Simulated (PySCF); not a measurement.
## How methods differ on the excitation energy of Po

Po [Xe] 4f14 5d10 6s2 6p4 (3P) → Po [Xe] 4f14 5d10 6s1 6p4 7s1 (5P), as a difference of total energies. Computed with PySCF 2.14 in aug-cc-pVTZ-PP with ECP60MDF, with scalar relativity through the core potential. Correlated levels: valence: 5s2 5p6 5d10 frozen. The calculations carry no spin-orbit coupling.

```tsv
method	excitation energy (eV)
UHF	15.504
LDA	16.829
PBE	16.486
PBE0	16.492
r2SCAN	16.542
PW91	16.542
BP86	16.559
PBEsol	16.582
BHandHLYP	16.639
MP2 (valence)	15.439
SCS-MP2 (valence)	15.540
```

**Question.** How much does correlation contribute at MP2 (valence)?

**Answer.** 15.439 − (15.504) = -0.065 eV, measured against UHF.

Spin-orbit coupling is strong in these open shells (close to jj coupling). The scalar numbers leave it out and a first-order estimate fails, so it can dominate the gap to the real levels.

The upper state lies above the first ionisation limit, where it may autoionise and the basis confines it. A Rydberg-like electron needs more diffuse functions than a valence basis has.

The promoted electron is Rydberg-like, and one or two diffuse shells describe it only roughly, which tends to raise the upper state.
